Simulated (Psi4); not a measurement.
C4H13GaO (SMILES CO.[CH3][Ga]([CH3])[CH3]), singlet, at a GFN2-xTB geometry (such geometries of metal compounds can be far from the true shape); Psi4 1.11 with CAM-B3LYP/6-31G.

The Psi4 input:
```
memory 2 GB

molecule mol {
0 1
Ga    0.063918   -0.022105    0.583103
C     0.492400    1.927745    1.040960
H     1.425037    2.274826    0.583756
H     0.612301    2.054287    2.120246
H    -0.304429    2.613531    0.735325
C     1.595131   -1.370950    0.465668
H     1.847974   -1.777356    1.448480
H     2.507719   -0.921381    0.063471
H     1.338380   -2.222867   -0.171248
C    -1.832686   -0.723612    0.864174
H    -2.584906    0.021084    0.589234
H    -2.011967   -0.986098    1.910475
H    -2.028320   -1.624776    0.275376
C    -0.392797   -0.256851   -2.741338
O    -0.094348    0.477106   -1.566188
H    -1.190828    0.227962   -3.309501
H    -0.728760   -1.238599   -2.414392
H     0.493478   -0.370281   -3.370226
H     0.225352    1.360072   -1.784462
}

set {
  basis 6-31g
  reference rks
}

energy('cam-b3lyp')
print_variables()
```

Task: Predict the main parts of the log of this Psi4 run.

Result: 
```
   => Loading Basis Set <=

    Name: 6-31G
    Role: ORBITAL
    Keyword: BASIS

         ---------------------------------------------------------
                                   SCF
               by Justin Turney, Rob Parrish, Andy Simmonett
                          and Daniel G. A. Smith
                              RKS Reference
         ---------------------------------------------------------

  ==> Geometry <==

    Molecular point group: c1
    Full point group: C1

    Geometry (in Angstrom), charge = 0, multiplicity = 1:

       Center              X                  Y                   Z               Mass
    ------------   -----------------  -----------------  -----------------  -----------------
         GA           0.058172424469    -0.025045952025     0.532810918132    68.925573500000
         C            0.486654424469     1.924804047975     0.990667918132    12.000000000000
         H            1.419291424469     2.271885047975     0.533463918132     1.007825032230
         H            0.606555424469     2.051346047975     2.069953918132     1.007825032230
         H           -0.310174575531     2.610590047975     0.685032918132     1.007825032230
         C            1.589385424469    -1.373890952025     0.415375918132    12.000000000000
         H            1.842228424469    -1.780296952025     1.398187918132     1.007825032230
         H            2.501973424469    -0.924321952025     0.013178918132     1.007825032230
         H            1.332634424469    -2.225807952025    -0.221540081868     1.007825032230
         C           -1.838431575531    -0.726552952025     0.813881918132    12.000000000000
         H           -2.590651575531     0.018143047975     0.538941918132     1.007825032230
         H           -2.017712575531    -0.989038952025     1.860182918132     1.007825032230
         H           -2.034065575531    -1.627716952025     0.225083918132     1.007825032230
         C           -0.398542575531    -0.259791952025    -2.791630081868    12.000000000000
         O           -0.100093575531     0.474165047975    -1.616480081868    15.994914619570
         H           -1.196573575531     0.225021047975    -3.359793081868     1.007825032230
         H           -0.734505575531    -1.241539952025    -2.464684081868     1.007825032230
         H            0.487732424469    -0.373221952025    -3.420518081868     1.007825032230
         H            0.219606424469     1.357131047975    -1.834754081868     1.007825032230

  Running in c1 symmetry.

  Rotational constants: A =      0.07845  B =      0.05140  C =      0.05056 [cm^-1]
  Rotational constants: A =   2351.73251  B =   1540.91479  C =   1515.77876 [MHz]
  Nuclear repulsion =  479.710157855003501

  Charge       = 0
  Multiplicity = 1
  Electrons    = 76
  Nalpha       = 38
  Nbeta        = 38

  ==> Algorithm <==

  SCF Algorithm Type is DF.
  DIIS enabled.
  MOM disabled.
  Fractional occupation disabled.
  Guess Type is SAD.
  Energy threshold   = 1.00e-06
  Density threshold  = 1.00e-06
  Integral threshold = 1.00e-12

  ==> Primary Basis <==

  Basis Set: 6-31G
    Blend: 6-31G
    Number of shells: 62
    Number of basis functions: 100
    Number of Cartesian functions: 100
    Spherical Harmonics?: false
    Max angular momentum: 2

  ==> DFT Potential <==

   => LibXC <=

    Version 7.1.2
    S. Lehtola, C. Steigemann, M. J. T. Oliveira, and M. A. L. Marques,  SoftwareX 7, 1–5 (2018) (10.1016/j.softx.2017.11.002)

   => Composite Functional: CAM-B3LYP <=

    CAM-B3LYP Hyb-GGA Exchange-Correlation Functional

    T. Yanai, D. P. Tew, and N. C. Handy,  Chem. Phys. Lett. 393, 51 (2004) (10.1016/j.cplett.2004.06.011)

    Deriv               =              1
    GGA                 =           TRUE
    Meta                =          FALSE

    Exchange Hybrid     =           TRUE
    MP2 Hybrid          =          FALSE

   => Exchange Functionals <=

    0.3500         Becke 88 [omega = 0.3300]
    0.4600   Short-range recipe for B88 functional - erf [omega = 0.3300]

   => Exact (HF) Exchange <=

    0.4600            HF,LR [omega = 0.3300]
    0.1900               HF

   => Correlation Functionals <=

    0.1900   Vosko, Wilk & Nusair (VWN5)
    0.8100   Lee, Yang & Parr

   => LibXC Density Thresholds  <==

    XC_HYB_GGA_XC_CAM_B3LYP:  1.00E-14

   => Molecular Quadrature <=

    Radial Scheme          =       TREUTLER
    Pruning Scheme         =           NONE
    Nuclear Scheme         =       TREUTLER

    Blocking Scheme        =         OCTREE
    BS radius alpha        =              1
    Pruning alpha          =              1
    Radial Points          =             75
    Spherical Points       =            302
    Total Points           =         405659
    Total Blocks           =           3022
    Max Points             =            256
    Max Functions          =             96
    Weights Tolerance      =       1.00E-15

   => Loading Basis Set <=

    Name: (6-31G AUX)
    Role: JKFIT
    Keyword: DF_BASIS_SCF

  ==> Integral Setup <==

  SCF_SUBTYPE=INCORE selected. In-core MEM_DF algorithm will be used.
  Using in-core AOs.

  ==> MemDFJK: Density-Fitted J/K Matrices <==

    J tasked:                   Yes
    K tasked:                   Yes
    wK tasked:                  Yes
    Omega:                3.300E-01
    Algorithm:                 Core
    Schwarz Cutoff:           1E-12
    Mask sparsity (%):       2.6400
    Fitting Condition:        1E-10

   => Auxiliary Basis Set <=

  Basis Set: (6-31G AUX)
    Blend: CC-PVDZ-JKFIT
    Number of shells: 284
    Number of basis functions: 939
    Number of Cartesian functions: 939
    Spherical Harmonics?: false
    Max angular momentum: 3

  Minimum eigenvalue in the overlap matrix is 7.7448732871E-04.
  Reciprocal condition number of the overlap matrix is 1.4825898811E-04.
    Using symmetric orthogonalization.

  ==> Pre-Iterations <==

  SCF Guess: Superposition of Atomic Densities via on-the-fly atomic UHF (no occupation information).

   -------------------------
    Irrep   Nso     Nmo
   -------------------------
     A        100     100
   -------------------------
    Total     100     100
   -------------------------

  ==> Iterations <==

                           Total Energy        Delta E     RMS |[F,P]|

   @DF-RKS iter SAD: -2155.30367101276761   -2.15530e+03   0.00000e+00
   @DF-RKS iter   1: -2157.64062555071814   -2.33695e+00   3.16080e-02 DIIS/ADIIS
   @DF-RKS iter   2: -2103.33559831424509    5.43050e+01   7.18878e-02 DIIS/ADIIS
   @DF-RKS iter   3: -2159.62711669956116   -5.62915e+01   9.48610e-03 DIIS/ADIIS
   @DF-RKS iter   4: -2159.80906190141650   -1.81945e-01   3.03556e-03 DIIS/ADIIS
   @DF-RKS iter   5: -2159.83200180898211   -2.29399e-02   8.11463e-04 DIIS/ADIIS
   @DF-RKS iter   6: -2159.83406547435334   -2.06367e-03   1.42311e-04 DIIS/ADIIS
   @DF-RKS iter   7: -2159.83413020233183   -6.47280e-05   4.95405e-05 DIIS
   @DF-RKS iter   8: -2159.83414162664803   -1.14243e-05   1.16867e-05 DIIS
   @DF-RKS iter   9: -2159.83414193332965   -3.06682e-07   2.43866e-06 DIIS
   @DF-RKS iter  10: -2159.83414196549211   -3.21625e-08   3.63891e-07 DIIS
  Energy and wave function converged.

  ==> Post-Iterations <==

   Electrons on quadrature grid:
      Ntotal   =   76.0000022686 ; deviation = 2.269e-06

    Orbital Energies [Eh]
    ---------------------

    Doubly Occupied:

[...]
    Virtual:

[...]
    Final Occupation by Irrep:
              A
    DOCC [    38 ]
    NA   [    38 ]
    NB   [    38 ]

  @DF-RKS Final Energy: -2159.83414196549211

   => Energetics <=

    Nuclear Repulsion Energy =            479.7101578550035015
    One-Electron Energy =               -3958.4639231198916605
    Two-Electron Energy =                1402.7708719110923994
    DFT Exchange-Correlation Energy =     -83.8512486116963487
    Empirical Dispersion Energy =           0.0000000000000000
    VV10 Nonlocal Energy =                  0.0000000000000000
    Total Energy =                      -2159.8341419654921083

Computation Completed

Properties will be evaluated at   0.000000,   0.000000,   0.000000 [a0]

Properties computed using the SCF density matrix

 Multipole Moments:

 ------------------------------------------------------------------------------------
     Multipole            Electronic (a.u.)      Nuclear  (a.u.)        Total (a.u.)
 ------------------------------------------------------------------------------------

 L = 1.  Multiply by 2.5417464519 to convert [e a0] to [Debye]
 Dipole X            :          0.7915015           -0.8251881           -0.0336866
 Dipole Y            :          0.7899045           -0.4223979            0.3675066
 Dipole Z            :          5.5229482           -7.2228946           -1.6999464
 Magnitude           :                                                    1.7395441

 ------------------------------------------------------------------------------------

  Variable Map:
  ----------------------------------------------------------------------------
[...]
  Array Variable Map:
  ----------------------------------------------------------------------------
[...]
[...]
```
